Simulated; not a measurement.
Program: an electronic-structure code.

The input (input.yaml):

```yaml
crystal:
  lattice:
    - [0.0, 5.43, 5.43]
    - [5.43, 0.0, 5.43]
    - [5.43, 5.43, 0.0]
  atoms:
    - { symbol: Si, position: [-0.02798604, 0.01406194, 0.03319577] }
    - { symbol: Si, position: [0.16101421, 0.08785272, 0.12708189] }
    - { symbol: Si, position: [-0.00948751, 0.02415729, 0.47329995] }
    - { symbol: Si, position: [0.12509765, 0.14413108, 0.65618976] }
    - { symbol: Si, position: [0.03238511, 0.4734047, -0.01736577] }
    - { symbol: Si, position: [0.0991915, 0.63468917, 0.12929126] }
    - { symbol: Si, position: [0.02467006, 0.49178656, 0.49162934] }
    - { symbol: Si, position: [0.13557114, 0.63497567, 0.59333803] }
    - { symbol: Si, position: [0.51324721, -0.05306852, 0.01594637] }
    - { symbol: Si, position: [0.62389661, 0.17551262, 0.10047626] }
    - { symbol: Si, position: [0.48407794, 0.00955165, 0.47243919] }
    - { symbol: Si, position: [0.60609513, 0.11925116, 0.62496927] }
    - { symbol: Si, position: [0.47495754, 0.56230495, -0.03254925] }
    - { symbol: Si, position: [0.6454788, 0.5701282, 0.1579123] }
    - { symbol: Si, position: [0.49384447, 0.48867468, 0.52684597] }
    - { symbol: Si, position: [0.65995761, 0.62993086, 0.61455675] }
    - { symbol: Ti, position: [0.85302995, 0.86879067, 0.89099496] }
basis:
  ecutwfc: 420.0
kpoints:
  mp_grid: { grid: [2, 2, 2] }
hamiltonian:
  xc: pbe
  pseudopotentials: { kind: paw, paw: { folder: soft_1 } }
scf:
  occupations: { method: fermi_dirac, width: 0.05 }
  lower_state_search: "off"
  max_iter: 62
md:
  timestep: 18.0
  n_steps: 25
  ensemble: nvt_langevin
  temperature: 1680.0
  initial_velocities: maxwell_boltzmann
  seed: 828329
  temperature_schedule: [{ n_steps: 500, end_temperature: 100.0 }]
```

Launched with:

```bash
$ dft run input.yaml --threads 1 --pin off --max-ram 3072MiB --backend cpu --events-out ev --progress --plain --runs-dir out
```

**Question.** What happens when this is run?

**Answer.** The input was rejected before any iteration.

```
Error: invalid value for `md.temperature_schedule`: takes 500 steps (the sum of its n_steps), more than the run's md.n_steps: 25 — raise that, or shorten the schedule
```

The PBE dynamics run behind this (17 atoms in its input) lasted 0.06 s of wall time on one thread of Arm Neoverse V1, with a peak memory of 0.085 GiB. The host was shared, so the time is rough. The program was a development build.
